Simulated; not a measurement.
A geometry relaxed with B3LYP-D3(BJ)/def2-TZVP, charge 1, multiplicity 3:

```xyz
6

C     -0.4190    -0.0362    -0.0167
N      0.9320    -0.1171    -0.1697
H     -0.7588     0.9958    -0.2399
H     -0.9241    -0.7305    -0.7124
H     -0.6944    -0.3143     1.0210
H      1.8642     0.2024     0.1176
```

**Question.** Write the SMILES and the bond lengths and angles.

**Answer.** `C[NH+]`
Bond lengths (Å): C1–N2 1.362, C1–H3 1.109, C1–H4 1.105, C1–H5 1.109, N2–H6 1.027. Bond angles (°): N2–C1–H3 109.7, N2–C1–H4 110.2, N2–C1–H5 109.7, H3–C1–H4 108.5, H3–C1–H5 110.2, H4–C1–H5 108.5, C1–N2–H6 148.3.
